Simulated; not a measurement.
Neutral arsenic, 33 electrons, occupied as [Ar] 3d10 4s2 4p2 5s1 (not the ground configuration). All-electron calculation, Dirac Kohn-Sham, LDA (Slater exchange, Perdew-Wang correlation), spin-unpolarised, spherical densities, finite nucleus; open shells fill j = l - 1/2 first; Fermi nuclear charge, rms radius 4.0968 fm. Program: a radial shooting solver on a logarithmic mesh with Libxc functionals.

Normalised radial functions P(r) = r R(r) (large component), r in bohr:

```
   r/bohr * 5s1/2 (the largest magnitude, 0.45, reaches the edge; | marks zero)
  0.00239                             |*
 0.003771                             |*
 0.005902                             |*
 0.009313                             | *
  0.01458                             | *
    0.023                             |  *
  0.03599                             | *
  0.05634                             *
  0.08889                          *  |
   0.1391                         *   |
   0.2195                            *|
   0.3436                             |    *
   0.5421                             |     *
   0.8484                         *   |
    1.328                 *           |
    2.095                         *   |
    3.279                             |               *
    5.174                             |                          *
    8.098                             |                  *
    12.78                             |    *
       20                             *
```

5s1/2: eigenvalue -1.999 eV, 4 radial nodes at r = 0.0585, 0.240, 0.720, 2.31 bohr, <r> = 6.13 bohr, 90 % of the charge inside 9.08 bohr.

Run time: the calculation behind this took 0.12 s (wall time) on one thread (processor not recorded).
